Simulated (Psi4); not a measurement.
C2H3N3, charge -1, doublet (typed; the unrestricted solution is spin-contaminated), at a GFN2-xTB geometry (a state made from the parent by changing its charge; the spin is typed, not shown lowest) (a gas-phase anion, which may not be bound at this level); CCSD/STO-3G (Psi4).

This input is right and runs as meant.

The Psi4 input:
```
memory 2 GB

molecule {
-1 2
C 
N  1 1.327090
C  2 1.358895 1 103.665306
N  3 1.441432 2 110.166446 1 -2.864522
N  1 1.334136 2 117.811898 3 3.439930
H  1 1.083936 2 121.921877 3 -176.993954
H  3 1.083710 2 122.735490 1 -153.853515
H  4 1.033545 5 110.401726 1 125.882949
}

set basis sto-3g
set reference uhf

energy('ccsd')
print_variables()
```

It converges to -237.84579 Eh.

Edit:
```diff
 N  1 1.334136 2 117.811898 3 3.439930
-H  1 1.083936 2 121.921877 3 -176.993954
+H  1 121.921877 2 1.083936 3 -176.993954
 H  3 1.083710 2 122.735490 1 -153.853515
```

Problem. What happens when this is run?

Solution. Distance and angle are swapped in row 6. The run ends without an error, but with the wrong result: -237.63831 Eh against -237.84579 Eh for the correct input (130.2 kcal/mol). Signs: nuclear repulsion 153.06 Eh in place of 161.78 Eh; <S^2> 1.98 in place of 0.93.

Edit:
```diff
 H  4 1.033545 5 110.401726 1 125.882949
-}
```

Problem. What does the program do after this edit?

Solution. The molecule block isn't closed. The program stops before any SCF cycle: `SyntaxError: '{' was never closed`.

Edit:
```diff
 set reference uhf
+set e_conv df
```

Problem. Predict the outcome of the edited job.

Solution. An option was typed that Psi4 doesn't have. The program stops before any SCF cycle: `Fatal Error: E_CONV is not a valid option.`.
